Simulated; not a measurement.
# One reagent, a row of partners

Four-centre ligand exchange: Si₂H₆O ([SiH3][O][SiH3]) meets different reagents, and the same bond of it breaks. Each row is one chosen step, not always the lowest open to these reactants.

Gas-phase electronic energies, without zero-point energy, by CCSD(T) at an estimated basis limit (MP2 extrapolated from triple and quadruple zeta, plus CCSD(T) − MP2 in triple zeta); the program, def2-TZVPP and QZVPP, frozen cores, on PBE0-D4/def2-TZVP structures. Extrapolation: Hartree–Fock as exp(−7.88 √X), correlation as X^−2.97. All energies, in kJ/mol, count from the separated reactants, without counterpoise correction; the start and end structures are the complexes reached by relaxing down from the saddle, and deeper ones may exist. Brackets give SMILES, or, where every atom is bracketed, only which atoms are joined. Steps whose reference was doubtful or whose search ended elsewhere are left out.

| reactants | products | broken | formed | start structure | saddle | end structure | saddle by PBE0-D4/TZ |
| --- | --- | --- | --- | --- | --- | --- | --- |
| Si₂H₆O ([SiH3][O][SiH3]) + HF | Si₂H₅OF ([F][SiH2][O][SiH3]) + H₂ | F–H, H–Si | F–Si, H–H | -8.9 | 124.9 | -137.1 | 105.7 |
| Si₂H₆O ([SiH3][O][SiH3]) + CH₄O ([CH3][OH]) | CH₈O₂Si₂ ([CH3][O][SiH2][O][SiH3]) + H₂ | H–O, H–Si | H–H, O–Si | -17.0 | 130.2 | -95.5 | 113.5 |
| Si₂H₆O ([SiH3][O][SiH3]) + H₂O | Si₂H₆O₂ ([OH][SiH2][O][SiH3]) + H₂ | H–O, H–Si | H–H, O–Si | -11.5 | 151.4 | -94.9 | 129.3 |
| Si₂H₆O ([SiH3][O][SiH3]) + CH₅N ([CH3][NH2]) | CH₉NOSi₂ ([CH3][NH][SiH2][O][SiH3]) + H₂ | H–N, H–Si | H–H, N–Si | -27.6 | 147.2 | -54.8 | 122.9 |
| Si₂H₆O ([SiH3][O][SiH3]) + H₂S | Si₂H₆SO ([SiH3][O][SiH2][SH]) + H₂ | H–S, H–Si | H–H, S–Si | -8.7 | 179.3 | -53.8 | 152.7 |
| Si₂H₆O ([SiH3][O][SiH3]) + PH₃ | Si₂PH₇O ([SiH3][O][SiH2][PH2]) + H₂ | H–P, H–Si | H–H, P–Si | -8.4 | ? | -8.1 | 206.2 |

Q: Fit a straight line of the saddle against the PBE0-D4 saddle to the 5 complete rows, and use it to predict the missing value.

A: Means: x̄ = 124.8, ȳ = 146.6. Σ(x − x̄)(y − ȳ) = 1533 and Σ(x − x̄)² = 1295, so the slope is 1.184 (correlation 0.99). For x = 206.2: y = 146.6 + 1.184 × (206.2 − (124.8)) = 243.0 kJ/mol. The calculation gives 240.9 kJ/mol, so the line misses by 2.1 kJ/mol (this x lies outside the fitted range).

Above its own start structure that saddle lies 249.3 kJ/mol.

Q: How do the PBE0-D4 saddles lie against the coupled-cluster estimate?

A: All lower, by 16.7 to 34.7 kJ/mol.

No T1 diagnostic of these runs exceeds 0.015.

For scale, one of the runs: CCSD(T)/def2-TZVPP, 331 basis functions, launched by `dft run in.yaml --threads 8 --pin off --events-out ev --progress --plain --max-ram 19148MiB`. Time: 6.3 min of wall clock on 8 CPU threads of an Intel Xeon; the host was shared. Peak host memory: 14 GiB.
